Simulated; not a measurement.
Trial structure: SbF4 (intended: SMILES [F][Sb]([F])([F])[F]), positions of Sb1 and F3 exchanged.

```xyz
5

Sb     0.1567     1.2946     1.5256
F      1.8824     0.1035    -0.5998
F      0.1325    -0.3556     0.3212
F     -0.7143     0.7352    -0.9745
F     -1.4573    -1.7777    -0.2724
```
Charge 0, spin multiplicity 2.

Q: Where does a relaxation with PBE0/def2-TZVP with def2 ECPs, unrestricted take it?

A: After 33 energy evaluations the energy has fallen by 9.39 eV and it ends as a complex of F3Sb + F (closest contact F3···F5 2.1 Å), SMILES [F].[F][Sb]([F])[F]. Against the start: Newly counted as bonds: Sb1–F2 (2.99 → 1.89 Å), Sb1–F4 (2.71 → 1.88 Å). The end point (C1): minimum of the loosely bound pieces.

Final geometry:
```xyz
5

Sb     0.0762     0.5660     0.5515
F      1.8625     1.0349     0.1601
F      0.3554    -1.2562     0.0061
F     -0.5828     1.1197    -1.1217
F     -1.7113    -1.4644     0.4040
```

Another start of this set ends 1.58 eV lower at this level (the intended structure, SMILES [F][Sb]([F])([F])[F]; C2v). At the end point <S²> = 0.75. Spin–orbit coupling is left out, which matters for heavy atoms. Which piece holds the spin is not read from the run. Distances between the pieces and their soft modes are only loosely converged. Bonds are judged by distance (1.2 times the sum of covalent radii, 1.32 for bridging hydrogen, 1.5 where pieces are held stiffly; atoms across a flat four-ring of two O, N, S or halogen bridges, and doubly bridged s-block atoms, are not joined).
